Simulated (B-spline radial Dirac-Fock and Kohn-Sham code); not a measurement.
Model: multi-electron Dirac-Fock with separately optimised hole states, Breit and Lamb-shift corrections added in first order. Program: an atomic code on a B-spline grid. Free neutral atoms up to Cf, the lines Kα1, Kβ1, Lα1, Lβ1, Lβ2, Lγ1, Lℓ and Mα1 where both subshells are closed (so no Lα of most 3d metals and no Mα of most lanthanides); Na, Y were not searched.

Task: Ca Kα1 is computed at 3690.6 eV. Which of the searched lines of other elements lie within 62 eV and could overlap it in an energy-dispersive spectrum?

Result: In Lβ2 at 3715.7 eV (+25); Sn Lβ1 at 3663.8 eV (-27); Cd Lγ1 at 3719.0 eV (+28); Cf Mα1 at 3726.9 eV (+36); Xe Lℓ at 3635.7 eV (-55); Bk Mα1 at 3631.7 eV (-59).
